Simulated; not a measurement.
A set of 12 reactions (redistribution), with CCSD(T)/CBS values in kJ/mol:

```json
{"reaction": "`O[SiH](O)N[SiH](F)F` + `BC=C` → `C=C[SiH](O)O` + `BN[SiH](F)F`", "ΔE": "-36.8"}
{"reaction": "`COB(S)Cl` + `[OH][GeH]([OH])[SiH3]` → `COBS` + `[OH][Ge]([OH])([SiH3])[Cl]`", "ΔE": "-18.6"}
{"reaction": "`B[CH](O)[GeH3]` + `C[SiH2]C1[SiH2][SiH2]1` → `[GeH3][CH]1[SiH2][SiH2]1` + `BC(O)[SiH2]C`", "ΔE": "-32.8"}
{"reaction": "`OBF` + `Cl[BH][SbH2]` → `FBBCl` + `[OH][SbH2]`", "ΔE": "195.0"}
{"reaction": "`CC(C)[NH][Sn]([Cl])([Cl])[Cl]` + `CC(C)[NH][Hf]([Cl])([Cl])[NH]C(C)C` → `CC(C)[NH][Sn]([Cl])([Cl])[NH]C(C)C` + `CC(C)[NH][Hf]([Cl])([Cl])[Cl]`", "ΔE": "-24.5"}
{"reaction": "`[F][Al]([SiH3])[SH]` + `COBS` → `[SiH3]OBS` + `[CH3][Al]([F])[SH]`", "ΔE": "-173.9"}
{"reaction": "`[CH3][Al]([Cl])[GaH2]` + `[SiH3]O[AsH2]` → `[GaH2][AsH2]` + `[CH3][Al]([Cl])[O][SiH3]`", "ΔE": "-235.9"}
{"reaction": "`[CH3][Zn][Br]` + `[CH3][GeH2][CH]=N` → `[CH3][Zn][CH]=N` + `[CH3][GeH2][Br]`", "ΔE": "85.9"}
{"reaction": "`O[SiH2]S[SiH](Cl)Cl` + `[SiH3][O][In]([SH])[Cl]` → `Cl[SiH2]S[SiH](Cl)Cl` + `[OH][In]([SH])[O][SiH3]`", "ΔE": "91.9"}
{"reaction": "`C[Te][AsH]O` + `BO` → `B[Te]C` + `O[AsH]O`", "ΔE": "115.2"}
{"reaction": "`F[Si](S)(Cl)Cl` + `CS[Si]N` → `CS[Si](F)(Cl)Cl` + `N[Si]S`", "ΔE": "-6.4"}
{"reaction": "`COB(S)Cl` + `C[O][In]([NH2])[SH]` → `COB(Cl)OC` + `[NH2][In]([SH])[SH]`", "ΔE": "-129.8"}
```

Gas-phase electronic energies from the program, PBE0-D4/def2-TZVP geometries. CCSD(T)/CBS adds triple-zeta CCSD(T) − MP2 to the extrapolated MP2 energy (def2 sets, frozen cores). This one scheme is used for every species. DFT in def2-TZVPP. B3LYP here is the variant with VWN-RPA as its local correlation; programs differ in this. def2 core potentials past Kr. For As, Br, Ga, Ge, Hf, In, Sb, Sn, Te outer-core shells are correlated without core-valence functions, which leaves a few kJ/mol of doubt a bond. Scalar relativity is left out up to krypton. One conformer a species, not always the lowest. Close contacts that the SMILES don't draw, and that count in the energies: H···Si 1.62 Å in `C[SiH2]C1[SiH2][SiH2]1`.

(1) Give the mean, mean absolute and largest difference (level minus CCSD(T)/CBS, kJ/mol) for: PBE-D4, r2SCAN-D4, PBE0-D4, ωB97M-V, PBE, B3LYP, HF/def2-TZVPP, MP2/def2-TZVPP, CCSD(T)/def2-TZVPP, MP2/def2-QZVPP, SCS-MP2/def2-QZVPP, HF/CBS(def2), MP2/CBS(def2), CCSD/CBS(def2). (Best estimate.)

The largest T1 diagnostic in the set is 0.016, for `[OH][In]([SH])[O][SiH3]` (customary mark 0.02).

CCSD(T)/CBS is a level of theory with its own doubt, and the functionals carry their triple-zeta basis error, so these figures describe this set and don't rank the functionals.

## Answers

(1) The program gave:
| level | mean | mean absolute | largest |
| --- | --- | --- | --- |
| PBE-D4 | 4.2 | 9.6 | 27.7 |
| r2SCAN-D4 | 0.9 | 2.5 | -7.6 |
| PBE0-D4 | 3.2 | 5.4 | 19.4 |
| ωB97M-V | 0.8 | 3.9 | 10.6 |
| PBE | 3.6 | 9.5 | 30.2 |
| B3LYP | 0.2 | 5.5 | -10.8 |
| HF/def2-TZVPP | -2.2 | 11.9 | -31.9 |
| MP2/def2-TZVPP | -1.3 | 4.3 | 13.8 |
| CCSD(T)/def2-TZVPP | 0.3 | 3.2 | -6.2 |
| MP2/def2-QZVPP | -1.6 | 3.7 | -13.9 |
| SCS-MP2/def2-QZVPP | -2.0 | 2.5 | -9.1 |
| HF/CBS(def2) | -2.6 | 12.4 | -32.0 |
| MP2/CBS(def2) | -1.7 | 4.3 | -15.3 |
| CCSD/CBS(def2) | -0.5 | 2.3 | -5.4 |

Wall times of runs on species here (5 to 27 atoms): PBE-D4/def2-TZVPP single point (46 runs), 0.7 to 12 s each on 2 to 11 threads, plus one NVIDIA H100 GPU for 8 of the runs; r2SCAN-D4/def2-TZVPP single point (46 runs), 1.2 to 11 s each on 2 to 11 threads, plus one NVIDIA H100 GPU for 8 of the runs; wB97M-V/def2-TZVPP single point (46 runs), 2.5 to 27 s each on 2 to 11 threads, plus one NVIDIA H100 GPU for 8 of the runs; MP2/def2-QZVPP single point (38 runs), 3.5 to 42 s each on 2 to 11 threads, plus one NVIDIA H100 GPU for 9 of the runs; CCSD(T)/def2-QZVPP single point (6 runs), 24 to 84 s each on 2 to 4 threads, plus one NVIDIA H100 GPU for 3 of the runs; PBE0-D4/def2-TZVP vibrational analysis (33 runs), 13 s to 6.7 min each on 2 to 5 threads, plus one NVIDIA H100 GPU for 3 of the runs. They ran on various AMD EPYC, Arm Neoverse and Intel Xeon processors (where recorded). Some hosts and some GPUs were shared, and the program was a development build.
